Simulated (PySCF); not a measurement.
## Nuclear repulsion and electron count by hand

System: Ge2 (SMILES [Ge]=[Ge]), triplet, geometry from GFN2-xTB. Level: WB97M-V/6-31G* (PySCF). Sums are taken with unrounded values, so a last digit can differ.

Coordinates (Å):

```
atom        x        y         z
----  -------  -------  --------
Ge1   0.00000  0.00000  -1.16522
Ge2   0.00000  0.00000   1.16522
```

**Question.** Work out the nuclear repulsion energy and the numbers of alpha and beta electrons.

**Answer.** In atomic units each pair adds Z_i Z_j / r_ij, with r in bohr (1 bohr = 0.529177 Å).
| pair | r (Å) | r (bohr) | Z_i Z_j | term (Eh) |
|---|---|---|---|---|
| Ge1-Ge2 | 2.3304 | 4.4039 | 1024 | 232.5217 |
The sum is 232.5217 Eh; PySCF gives 232.5217 Eh. The atomic numbers add up to 64, so at charge +0 there are 64 electrons; multiplicity 3 means 2 unpaired, so 33 alpha and 31 beta.
